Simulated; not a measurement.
Consider the atomization: `CO[SiH](F)Cl` → C• + Cl• + F• + 4 H• + O• + Si•.

Isolated molecules relaxed with PBE0-D4/def2-TZVP; ΔE leaves out vibrations. CCSD(T)/CBS is the MP2 limit (def2-TZVPP, def2-QZVPP) plus CCSD(T) − MP2 in def2-TZVPP, frozen cores. This one scheme is used for every species, atoms too. For atomizations the MP2-based limit and the directly extrapolated one differ by several kJ/mol either way, and by 10 to 25 for some Ge, Se and Sn compounds, so smaller differences from it don't rank the levels. DFT in def2-TZVPP. No spin–orbit coupling; open shells (•) take unrestricted orbitals. Spin–orbit coupling would lower the free atoms: a little for C, Cl, F, O, Si. Each species was taken in one conformer, which may not be the lowest.

```
       species  r2SCAN0 energy (Eh)
`CO[SiH](F)Cl`           -965.36182
            C•            -37.83406
           Cl•           -460.11637
            F•            -99.72093
            H•             -0.49987
            O•            -75.05636
           Si•           -289.33975
```

(1) Work out ΔE.

Largest T1 diagnostic among the species: 0.012.

Answers

(1) ΔE = 4 × (-0.49987) + (-37.83406) + (-460.11637) + (-99.72093) + (-75.05636) + (-289.33975) − (-965.36182) = 1.29487 Eh = +3399.7 kJ/mol. CCSD(T)/CBS gives +3472.5 kJ/mol.

In def2-TZVPP, CCSD(T) changes the Hartree–Fock value by +808.8 kJ/mol (the triples alone add +49.4 kJ/mol) and MP2 changes it by +899.5 kJ/mol; breaking electron pairs costs correlation energy, which Hartree–Fock lacks. From r2SCAN to r2SCAN0 (25 % exact exchange), in def2-TZVPP and without D4, ΔE moves by −62.6 kJ/mol: exact exchange takes away binding that semilocal exchange gives to molecules. At CCSD(T), def2-SVP lies −257.4 kJ/mol from the extrapolated value and def2-TZVPP −101.2 kJ/mol: correlation converges slowly with the basis, and small sets miss more of it in the bonded molecule than in its fragments.

Wall times of runs on species here (9 atoms): PBE0-D4/def2-TZVPP single point, 1.3 s; CCSD(T)/def2-SVP single point, 1.6 s; MP2/def2-QZVPP single point, 8.5 s; PBE0-D4/def2-TZVP relaxation, 12 s; CCSD(T)/def2-TZVPP single point, 27 s; PBE0-D4/def2-TZVP vibrational analysis, 58 s. They ran on 4 threads of Intel Xeon 6975P-C. The hosts were shared, so the times are rough. The program was a development build.
